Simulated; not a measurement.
**Question.** Name a neutral molecule of C, F, Si and H with LUMO energy (B3LYP/def2-TZVPP) between 0.35 and 0.65 eV and size of the dipole moment (PBE/def2-TZVPP) between 2.05 and 2.35 D (PBE0-D4/def2-TZVP geometry).

**Answer.** `CC(C)(C)C[Si](C)(F)F` (0.40 eV, 2.10 D); `C[Si](C)(F)F` (0.59 eV, 2.24 D); `CC(C)[SiH](F)F` (0.50 eV, 2.11 D); `C[Si](F)(F)F` (0.51 eV, 2.30 D); `C[Si](C)(C)C[Si](C)(F)F` (0.39 eV, 2.10 D). Other molecules can fit too; these were computed, each in one conformer that needn't be the lowest.

B3LYP here is the variant with VWN-RPA as its local correlation; programs differ in this.

Wall times of runs on species here: PBE0-D4/def2-TZVP vibrational analysis (3 runs), 71 s to 2.5 min each. They ran on 2 to 4 threads of Arm Neoverse V2 (where recorded), plus one NVIDIA H100 GPU for one of the runs. Some shared hosts and GPUs; development build.
